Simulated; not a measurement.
Consider the substitution at a C–O bond: `CCOBS` + `FB[SeH]` → `CC[Se]BF` + `OBS`.

Computed with an electronic-structure code on PBE0-D4/def2-TZVP structures; ΔE is electronic, products minus reactants. CCSD(T)/CBS adds triple-zeta CCSD(T) − MP2 to the extrapolated MP2 energy (def2 sets, frozen cores). For Se outer-core shells are correlated without core-valence functions, which leaves a few kJ/mol of doubt a bond. Scalar relativity is left out up to krypton. Each species was taken in one conformer, which may not be the lowest.

```
          level  ΔE (kJ/mol)
CCSD/def2-TZVPP        -36.0
 MP2/def2-QZVPP        -48.2
```

Question: What does CCSD(T)/CBS give? (Best estimate.)

Answer: The calculation gave: -40.8 kJ/mol. The listed levels differ from it by 4.8, -7.4 kJ/mol.

Largest T1 diagnostic among the species: 0.013.

The D4 term adds −4.6 kJ/mol with B3LYP and −2.2 kJ/mol with PBE0; it sums over pairs of atoms, weighted by their polarisabilities, and B3LYP, whose exchange is more repulsive, gets the larger term. In def2-TZVPP, CCSD(T) changes the Hartree–Fock value by −17.4 kJ/mol (the triples alone add −2.6 kJ/mol) and MP2 changes it by −26.0 kJ/mol.

B3LYP here is the variant with VWN-RPA as its local correlation; programs differ in this.

CCSD(T)/CBS has its own doubt, a few kJ/mol and more with outer-core shells, so smaller differences from it don't rank the levels.

Wall times of runs on species here (5 to 12 atoms): PBE0-D4/def2-TZVPP single point (4 runs), 0.85 to 3.6 s each; CCSD(T)/def2-TZVPP single point (4 runs), 6 s to 5.1 min each. They ran on 2 to 4 threads of Arm Neoverse V1 or Arm Neoverse V2 (where recorded). Some hosts were shared, and the program was a development build.
